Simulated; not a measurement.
The numbers below are computed, except where a source is named.
Exchange energies: the exact (Fock) value of the Kohn-Sham orbitals and density-functional approximations, as 100 (|E| - |E exact|)/|E exact|, negative where the magnitude is too small. Species: Sr2+ [Kr]; Hs+ [Rn] 5f14 6d5 7s2; Ag+ [Kr] 4d10. Level of theory: non-relativistic Kohn-Sham, PBE, spin-polarised, spherical densities, point nucleus (a radial shooting solver on a logarithmic mesh with Libxc functionals). Every spin shell is full or empty, so the densities are truly spherical. Functionals are evaluated on that one density, not self-consistently.

functional           Sr2+       Hs+       Ag+
exact (hartree)  -101.644  -561.114  -143.764
LDA                 -5.45     -3.32     -4.96
RPBE                -0.20     -0.25     -0.21
PW91                -0.01     +0.02     +0.01
OPTX                +0.91     +2.23     +1.19
AM05                -5.02     -3.18     -4.60
G96                 +0.31     +0.47     +0.36
EV93                -0.09     -0.59     -0.23
revTPSS             -0.85     -0.89     -0.89
SCAN                +0.24     -0.04     +0.19
r2SCAN              -0.04     -0.26     -0.08
MS2                 -0.47     -0.69     -0.55
Tao-Mo              -0.71     -0.83     -0.78

Timing: 3 timed runs behind this took 0.15 to 0.31 s of wall time each, on one thread (processor not recorded).
